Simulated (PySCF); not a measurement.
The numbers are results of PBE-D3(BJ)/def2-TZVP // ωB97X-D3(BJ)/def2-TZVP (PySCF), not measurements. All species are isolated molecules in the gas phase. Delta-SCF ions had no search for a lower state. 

Reference species (SMILES): `C=C=[SiH2]` (neutral, multiplicity 1).

```yaml
HOMO: -5.34 eV
vertical ionisation energy (Delta-SCF): 8.35 eV
HOMO–LUMO gap: 3.46 eV
LUMO: -1.88 eV
```

After one change: the HOMO falls by 1.04 eV; the vertical ionisation energy (Delta-SCF) rises by 1.41 eV; the HOMO–LUMO gap rises by 1.55 eV; the LUMO goes up by 0.51 eV.

Question: What was changed between the two runs? The new species is one of these.
A) `C1=C[SiH2]1`
B) `C1=[SiH]C1`
C) `C#C[SiH3]`

Answer: A, `C1=C[SiH2]1`
